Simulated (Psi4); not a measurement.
Psi4 was given this input:
```
memory 2 GB

molecule mol {
-1 2
Cl   -1.449200    0.862500   -0.041200
C    -0.002200   -0.155500    0.009000
Cl    1.473300    0.819800   -0.055700
H    -0.005700   -0.711500    0.945800
H    -0.016200   -0.815300   -0.857800
}

set {
  basis 6-31g**
  reference uhf
  freeze_core true
  mp2_type conv
  scf_type pk
  puream true
  d_convergence 1e-8
}

energy('ccsd(t)')
print_variables()
```

Question: Give the number of basis functions at the level CCSD(T)/6-31G** (Psi4).

Answer: 60

Question: Estimate the MP2 correlation energy that CCSD(T)/6-31G** returns for this input.

Answer: -0.4089 Eh

Question: Give the nuclear repulsion energy at the level CCSD(T)/6-31G**.

Answer: 134.7325 Eh

Question: Estimate the SCF-reference <S^2> that CCSD(T)/6-31G** returns for this input.

Answer: 0.765

Question: Predict the coupled-cluster correlation energy (without the perturbative part) from CCSD(T)/6-31G**.

Answer: -0.4428 Eh

Question: Estimate the total energy that CCSD(T)/6-31G** returns for this input.

Answer: -958.3204 Eh

A gas-phase anion may not be bound at this level; its values then depend on the basis.

These values belong to the state on which the SCF converged, which isn't shown to be the lowest.
